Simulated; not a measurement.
Reaction (redistribution): `C[CH](C)[AlH][SH]` + `CC(C)[O][Ge][OH]` → `[AlH2][SH]` + `CC(C)[O][Ge][O]C(C)C`

Computed with an electronic-structure code on PBE0-D4/def2-TZVP structures; ΔE is electronic, products minus reactants. CCSD(T)/CBS adds triple-zeta CCSD(T) − MP2 to the extrapolated MP2 energy (def2 sets, frozen cores). This one scheme is used for every species. DFT in def2-TZVPP. B3LYP here is the variant with VWN-RPA as its local correlation; programs differ in this. For Ge outer-core shells are correlated without core-valence functions, which leaves a few kJ/mol of doubt a bond. Scalar relativity is left out up to krypton. Each species was taken in one conformer, which may not be the lowest.

(1) Is it downhill or uphill in electronic energy at CCSD(T)/CBS, and by how much? (An estimate is asked.)

(2) What do these levels give: PBE-D4, PBE0-D4, PBE, PBE0, B3LYP, HF/def2-TZVPP, MP2/def2-TZVPP, SCS-MP2/def2-TZVPP, CCSD/def2-TZVPP, SCS-MP2/def2-QZVPP, HF/CBS(def2), CCSD/CBS(def2)? (Estimate.)

Largest T1 diagnostic among the species: 0.014.

Answers

(1) Computed: Uphill: ΔE = +40.3 kJ/mol.

(2) The calculation gave: PBE-D4 43.7, PBE0-D4 43.2, PBE 45.3, PBE0 44.8, B3LYP 36.8, HF/def2-TZVPP 22.2, MP2/def2-TZVPP 43.0, SCS-MP2/def2-TZVPP 36.8, CCSD/def2-TZVPP 36.0, SCS-MP2/def2-QZVPP 39.3, HF/CBS(def2) 22.5, CCSD/CBS(def2) 39.9 kJ/mol.

In def2-TZVPP, CCSD(T) changes the Hartree–Fock value by +14.2 kJ/mol (the triples alone add +0.4 kJ/mol) and MP2 changes it by +20.8 kJ/mol.

Wall-clock times of runs on species here (5 to 23 atoms): PBE0-D4/def2-TZVPP single point (4 runs), 1.6 to 4.7 s each on 2 to 4 threads, plus one NVIDIA H100 GPU for 2 of the runs; PBE0-D4/def2-TZVP vibrational analysis (2 runs), 32 s to 4.6 min each on 2 to 4 threads. They ran on AMD EPYC 7R13 or Arm Neoverse V1 (where recorded). Some hosts and some GPUs were shared, so the times are rough. The program was a development build.
